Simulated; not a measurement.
The numbers below are computed, except where a source is named.
O II, configuration 1s1 2s2 2p3 3s1 (not the ground configuration).

Level of theory: scalar-relativistic Kohn-Sham, exchange-only r2SCAN, spin-polarised, spherical densities, finite nucleus; open shells are filled with parallel spins first; meta-GGA in the generalised Kohn-Sham scheme; Fermi nuclear charge, rms radius 2.6991 fm (a radial shooting solver on a logarithmic mesh with Libxc functionals).

Energy parts (eV):
total: -1473.939
kinetic: 1475.889
electron-nucleus: -3433.382
Hartree: 656.552
exchange: -172.999

Orbitals (lengths in bohr, moments of r in powers of bohr; <r^-3> diverges for s and p1/2):
orbital  occ.  eigenvalue (eV)    <r^2>  <r^-3>
1s up       1        -631.7937  0.04899       -
2s up       1         -59.6515    1.059       -
2s down     1         -47.5303    1.244       -
2p up       3         -44.2033   0.9656   10.49
3s up       1          -9.9340    12.86       -

The highest occupied level is 3s up at -9.934 eV. Spin moment in Bohr magnetons: 5. Summed over all electrons, <r^2> = 18.11 bohr^2, which gives a Langevin (diamagnetic) susceptibility term of -14.3 x 10^-6 cm^3/mol. The electron density at the nucleus is 188.3 e/bohr^3 (large components only).

Empty levels of this run are not shown, since the potential may be unsettled where no density lies.

Cost: the run behind this took 0.49 s on one thread (processor not recorded).
